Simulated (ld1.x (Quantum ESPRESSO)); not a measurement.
Building the RRKJ potential for cerium (Ce) (PBE, non-relativistic).

ld1.x (Quantum ESPRESSO) 7.5 input, shortened:

```
&input
   title='Ce', zed=58., rel=0, dft='PBE', iswitch=3,
   config='[Xe] 4f1 5d1 6s2 6p0'
 /
 &inputp
   pseudotype=2, tm=.false., lloc=1,
   nlcc=.false.
 /
4
5S  1  0   2.00   0.00  2.35  2.35  0.0
5D  3  2   1.00   0.00  2.30  2.30  0.0
4F  4  3   1.00   0.00  1.05  1.05  0.0
5P  2  1   6.00   0.00  1.85  1.85  0.0
 &test
   configts(1)='4f1 5s2 5p6 5d1 6s2 6p0'
 /
```

Occupied shells without a wave of their own: 6s. They enter only through the test configuration that unscreens the potential.

All-electron outer shells of the reference configuration (PBE, non-relativistic, ld1.x):

| shell | level (eV) | outermost node (bohr) | outermost maximum (bohr) |
| --- | --- | --- | --- |
| 4p | -205.38 | 0.34 | 0.63 |
| 4d | -114.11 | 0.31 | 0.66 |
| 5s | -37.18 | 0.79 | 1.44 |
| 5p | -23.06 | 0.82 | 1.57 |
| 4f | -8.92 | – | 0.69 |
| 5d | -3.71 | 0.92 | 2.10 |
| 6s | -3.52 | 1.90 | 3.91 |
| 6p | -1.44 | 2.18 | 4.90 |

(1) Does the generator finish with these settings?

Answers

(1) No. ld1.x (Quantum ESPRESSO) 7.5 stopped with "compute_chi: n is too large": near the origin the numerical χ = (ε − T − V_loc)φ did not join its small-r series within 0.05 bohr.

The run behind this lasted 0.5 s of wall time on one thread (processor not recorded).
